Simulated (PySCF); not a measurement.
Species: C₃H₁₃NPSi (charge +1).
Structure used (GFN2-xTB), in Å, numbered top down from 1:
```
atom  x, y, z in Å
C1     0.843    0.779   -1.341
C2     1.002   -0.132   -0.120
C3     1.932    0.522    0.904
Si4   -0.686   -0.526    0.688
N5    -1.533   -1.629   -0.709
P6    -2.052    1.232    0.623
H7     1.823    1.031   -1.739
H8     0.278    0.300   -2.138
H9     0.346    1.711   -1.073
H10    1.484   -1.060   -0.449
H11    1.529    1.475    1.239
H12    2.905    0.710    0.458
H13    2.076   -0.115    1.772
H14   -0.588   -1.583    1.699
H15   -0.935   -2.407   -0.986
H16   -2.423   -2.018   -0.401
H17   -1.716   -1.068   -1.541
H18   -1.330    1.997    1.529
H19   -2.962    0.791    1.579
```

Theory: TDDFT wB97X-D/def2-SVPD, vertical, gas phase, core orbitals frozen in the response (PySCF 2.14.0, density-fitted response routines).

```json
{"state": "S1", "λ (nm)": "201.7", "E (eV)": "6.15", "f": "0.028", "main configurations (H = HOMO, L = LUMO)": "H→L (74%), H→L+2 (11%), H→L+1 (9%)"}
{"state": "S2", "λ (nm)": "185.5", "E (eV)": "6.68", "f": "0.017", "main configurations (H = HOMO, L = LUMO)": "H-1→L (79%), H→L+1 (8%)"}
{"state": "S3", "λ (nm)": "178.9", "E (eV)": "6.93", "f": "0.193", "main configurations (H = HOMO, L = LUMO)": "H→L+1 (60%), H→L (14%), H-1→L (9%)"}
{"state": "S4", "λ (nm)": "167.7", "E (eV)": "7.39", "f": "0.055", "main configurations (H = HOMO, L = LUMO)": "H→L+2 (71%), H→L+4 (11%)"}
{"state": "S5", "λ (nm)": "165.1", "E (eV)": "7.51", "f": "0.061", "main configurations (H = HOMO, L = LUMO)": "H→L+3 (78%)"}
{"state": "S6", "λ (nm)": "159.6", "E (eV)": "7.77", "f": "0.013", "main configurations (H = HOMO, L = LUMO)": "H-1→L+1 (74%), H-1→L+2 (12%)"}
{"state": "S7", "λ (nm)": "154.8", "E (eV)": "8.01", "f": "0.0027", "main configurations (H = HOMO, L = LUMO)": "H-2→L (68%)"}
{"state": "S8", "λ (nm)": "152.8", "E (eV)": "8.12", "f": "0.0086", "main configurations (H = HOMO, L = LUMO)": "H-1→L+2 (42%), H-3→L (22%), H→L+4 (14%)"}
```

Triplets, Tamm–Dancoff:

```tsv
state	E (eV)	λ (nm)	main configurations (H = HOMO, L = LUMO)
T1	5.36	231.4	H→L (69%), H→L+1 (16%)
T2	5.87	211.1	H→L+1 (59%), H→L+2 (14%), H→L+3 (10%)
T3	6.29	197.2	H-1→L (75%), H-1→L+2 (9%)
```

The lowest singlet lies at 6.15 eV (202 nm, ultraviolet) and is weak; its leading configuration is HOMO→LUMO (74%). The strongest level in the table is S3 at 6.93 eV (179 nm, f = 0.193). Löwdin shares by element: HOMO phosphorus 60%, silicon 15%, hydrogen 12% or more; LUMO silicon 28%, phosphorus 16%, nitrogen 11%, hydrogen 9% or more (atoms not listed hold the other 36%). Orbital energies (eV): HOMO-3 -15.50, HOMO-2 -15.43, HOMO-1 -14.36, HOMO -13.76, LUMO -3.24, LUMO+1 -2.42, LUMO+2 -2.13. The oscillator strengths of these states sum to 0.379; summed over the whole spectrum of an exact calculation they would give the number of electrons, 66 (Thomas–Reiche–Kuhn). The listed states span 1.97 eV, and the widest gap between neighbours is 0.54 eV (S1 to S2). No computed singlet lies in the visible range (380 to 750 nm); the lowest, at 202 nm, stands 2.88 eV above its violet end (3.26 eV). The window holds the lowest 8 singlets.

One conformer stands for the species.

The TDDFT wB97X-D/def2-SVPD run behind this (19 atoms in its input) took 90 s of wall time on one thread of Arm Neoverse N1, with a peak memory of 0.98 GiB. The host was shared, so the time is rough.
